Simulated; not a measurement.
# A rate constant, worked out

An elementary step of C$_{2}$H$_{4}$BrF, singlet (C₂H₄BrF (FCCBr) → C₂H₃F (C=CF) + HBr; Br–C, C–H broken or loosened, Br–H formed or tightened). The start structure is the reactant molecule, and the electronic barrier above it is 2.871 eV by CCSD(T) at an estimated basis limit (MP2 extrapolated from triple and quadruple zeta, plus CCSD(T) − MP2 in triple zeta). Basis: def2-TZVPP and def2-QZVPP; cores frozen in the correlated methods. Filled d shells of the heavier atoms are correlated. The def2 sets are not built for correlating such inner shells, so the correlated values are less sure here. Extrapolation: Hartree–Fock as exp(−7.88 √X), correlation as X^−2.97. Harmonic wavenumbers at PBE0-D4/def2-TZVP, in cm⁻¹:

Start: 117, 261, 452, 599, 838, 966, 1037, 1127, 1209, 1254, 1309, 1418, 1452, 1490, 3040, 3102, 3114, 3177.

Saddle: 1610i, 121, 233, 295, 455, 709, 857, 965, 988, 1153, 1173, 1281, 1334, 1412, 1593, 3180, 3201, 3314.

Question: Work out the transition-state-theory rate constant at 900 K from these numbers alone (harmonic vibrations; rotation, path degeneracy and anharmonicity left out), and the Wigner tunnelling factor. Use 1 cm⁻¹ = 1.2398 × 10⁻⁴ eV and k_B = 8.617 × 10⁻⁵ eV/K.

Answer: Zero-point energies, half the sums: start 25962/2 cm⁻¹ = 1.6094 eV; saddle, real modes only, 22264/2 cm⁻¹ = 1.3802 eV.
Barrier with zero-point energy: 2.871 + 1.3802 − 1.6094 = 2.6418 eV.
k_BT = 0.07756 eV, so the barrier is 34.06 k_BT.
Vibrational partition functions from the zero-point level, ln q = −Σ ln(1 − exp(−hν/k_BT)): start 5.699, saddle 6.510.
k = (k_BT/h) exp(ln q‡ − ln q) exp(−E0/k_BT), with log₁₀(k_BT/h in s⁻¹) = 13.27: log₁₀ k = 13.27 + (0.811 − 34.06)/2.3026 = -1.17, so k ≈ 7 × 10^(-2) s⁻¹.
Wigner factor: 1 + (hν‡/k_BT)²/24 = 1 + (2.57)²/24 = 1.28. A change of 1 kcal/mol (0.043 eV) in the barrier would change k by a factor of 1.7 at this temperature.

The T1 diagnostic stays at or below 0.023.

For scale, one of the runs: CCSD(T)/def2-TZVPP, 197 basis functions, launched by `dft run in.yaml --threads 4 --pin off --events-out ev --progress --plain --max-ram 9574MiB`. Time: 94 s of wall clock on 4 CPU threads of an Arm Neoverse V1; the host was shared. Peak host memory: 2.6 GiB.
